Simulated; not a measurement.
`C[SiH2][CH2][SbH2]` → `[CH2]` (triplet) + `[SiH3][CH2][SbH2]` at 298.15 K and 1 bar (formal loss of a carbene).

Isolated molecules relaxed with PBE0-D4/def2-TZVP; ΔE leaves out vibrations. CCSD(T)/CBS adds triple-zeta CCSD(T) − MP2 to the extrapolated MP2 energy (def2 sets, frozen cores). This one scheme is used for every species. Triplets are unrestricted, without spin–orbit coupling. def2 core potentials past Kr. For Sb outer-core shells are correlated without core-valence functions, which leaves a few kJ/mol of doubt a bond. One conformer a species, not always the lowest.

```
             species  CCSD(T)/CBS energy (Eh)  H − E (kJ/mol)  S (J/(mol·K))
`C[SiH2][CH2][SbH2]`               -610.61454           270.9          380.7
   `[CH2]` (triplet)                -39.09499            55.4          195.3
 `[SiH3][CH2][SbH2]`               -571.33795           190.1          345.0
```

H − E and S are ideal-gas, rigid-rotor, harmonic terms from PBE0-D4/def2-TZVP, for one conformer and one mirror image of each species, with the whole ground term of open shells counted as degenerate. 1 Eh = 2625.50 kJ/mol, R = 8.31446 J/(mol·K).

Q: By hand: ΔE, ΔH, ΔS and ΔG.

A: ΔE = (-39.09499) + (-571.33795) − (-610.61454) = 0.18160 Eh = 476.8 kJ/mol. Δ(H − E) = 55.4 + 190.1 − 270.9 = -25.4, so ΔH = 451.4 kJ/mol. ΔS = 195.3 + 345.0 − 380.7 = 159.6 J/(mol·K). ΔG = 451.4 − 298.15 × (159.6)/1000 = 403.8 kJ/mol.

Q: By hand: the equilibrium constant, and the temperature at which ΔG would vanish if ΔH and ΔS stayed fixed.

A: log₁₀ K = −ΔG/(RT ln 10) = -70.7. ΔG = 0 at ΔH/ΔS = 2828 K, far beyond where these terms or the molecules hold.

The number of gas molecules changes by +1, which sets the sign of ΔS. A doubt of 5 kJ/mol in ΔE shifts log₁₀ K by 0.9 here. Other conformers and mirror images would add mixing entropy, several J/(mol·K) or more a flexible species. Modes under 60 cm⁻¹, often nearly free rotors, make the harmonic entropy too high. A triplet takes part, so the spin changes. These are equilibria of isolated gas molecules and say nothing of rates. Largest T1 diagnostic: 0.013 (customary marks: 0.02 for closed shells, 0.045 for open ones).

Wall-clock times of runs on species here (3 to 13 atoms): PBE0-D4/def2-TZVP relaxation (3 runs), 2.4 to 96 s each; PBE0-D4/def2-TZVP vibrational analysis (3 runs), 1.9 s to 3.2 min each. They ran on 2 to 4 threads of various AMD EPYC, Arm Neoverse and Intel Xeon processors. The hosts were shared with other jobs. The program was a development build.
